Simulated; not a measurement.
`[NH2][GeH]1[NH]C[O]1` at its PBE0-D4/def2-TZVP geometry, where that method's forces vanish. The species carries charge 0 and has multiplicity 1.

```xyz
11

N     0.4173    1.0665    1.8231
Ge   -0.5299    0.3400    0.4826
N     0.1315   -1.1916   -0.3181
C     0.2494   -0.4432   -1.5768
O    -0.0361    0.8885   -1.1663
H    -0.0244    1.2738    2.7022
H     1.4007    0.8713    1.9101
H    -2.0163    0.5168    0.8426
H    -0.3951   -2.0521   -0.3661
H    -0.4621   -0.7793   -2.3441
H     1.2650   -0.4906   -1.9892
```

(1) What forces (eV/Å) does B3LYP-D4/def2-TZVPP give on these atoms? (Best estimate.)

Answers

(1) The program gave:
```
N1   0.119  0.086  0.163
Ge2 -0.329  0.061  0.253
N3   0.031 -0.302  0.089
C4   0.166 -0.210 -0.474
O5   0.004  0.335 -0.125
H6   0.014  0.009  0.018
H7   0.011  0.011  0.019
H8  -0.010  0.006  0.004
H9   0.010 -0.010  0.008
H10  0.050  0.012  0.036
H11 -0.065  0.002  0.008
```

B3LYP here is the variant with VWN-RPA as its local correlation; programs differ in this.

Wall times of runs on this molecule (11 atoms): PBE0-D4/def2-TZVPP single point, 3.3 s; B3LYP-D4/def2-TZVPP single point, 5 s; PBE0-D4/def2-TZVP relaxation, 37 s. They ran on 4 threads of Arm Neoverse V1. The hosts were shared, and the program was a development build.
